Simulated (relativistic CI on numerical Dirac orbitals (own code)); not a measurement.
# Sensitivity of the levels of Np⁵⁹⁺ to α

Calculated at this level of theory: Dirac-Coulomb-Breit CI, separate exchange-only KLI orbitals for each configuration, derivatives by finite differences, unscaled Slater integrals, QED left out (own radial code, finite nucleus).

CI space (outside the closed core [Ar] 3d10): 4s2.4p4, 4s.4p5, 4s2.4p3.4d, 4p6, 4s2.4p2.4d2, 4s2.4p3.4f, 4s.4p4.4d, 4s2.4p2.4f2. Levels of other configurations are missing.

With x = (α/α₀)² − 1 an excitation energy changes as ω = ω₀ + qx; K = 2q/ω₀ is the relative enhancement. Terms are leading LS components, so labels can repeat.

Lowest level 4s2.4p4 3P_2.

```
           Level  ω₀ (cm⁻¹)   q (cm⁻¹)
    4s2.4p4 1S_0     101756       4584
4s2.4p3.4d 3D°_2    1836810     113600
4s2.4p3.4d 3P°_0    1873011     115000
4s2.4p3.4d 3D°_1    1882776     124800
4s2.4p3.4d 3F°_3    1884929     117200
4s2.4p3.4d 3F°_4    2386415     665600
4s2.4p3.4d 3D°_2    2441570     699200
4s2.4p3.4d 3D°_3    2563904     687500
    4s2.4p4 3P_1    2597744  3.671e+06
4s2.4p3.4d 3D°_1    2608228     693300
    4s2.4p4 1D_2    2646260  3.664e+06
4s2.4p2.4d2 3F_2    3673626     253400
4s2.4p2.4d2 3P_0    3779186     262500
    4s.4p5 3P°_2    3929429  3.982e+06
    4s.4p5 1P°_1    4076843  3.973e+06
4s2.4p2.4d2 3F_3    4260720     816600
4s2.4p2.4d2 1G_4    4289015     783800
4s2.4p2.4d2 3P_2    4309401     821800
4s2.4p2.4d2 3P_1    4340435     838000
4s2.4p3.4d 3F°_2    4388101  3.784e+06
4s2.4p3.4d 3D°_1    4392084  3.792e+06
4s2.4p3.4d 5D°_0    4399569  3.793e+06
4s2.4p3.4d 3G°_3    4433602  3.785e+06
```

At this charge energies of transitions that change n are usually good to better than 1 %, and those within a shell (Δn = 0) to a few per cent.

**Question.** Which transition from the lowest level has the largest |K|?

**Answer.** 4s2.4p4 3P_1 at 2597744 cm⁻¹, K = 2.83.
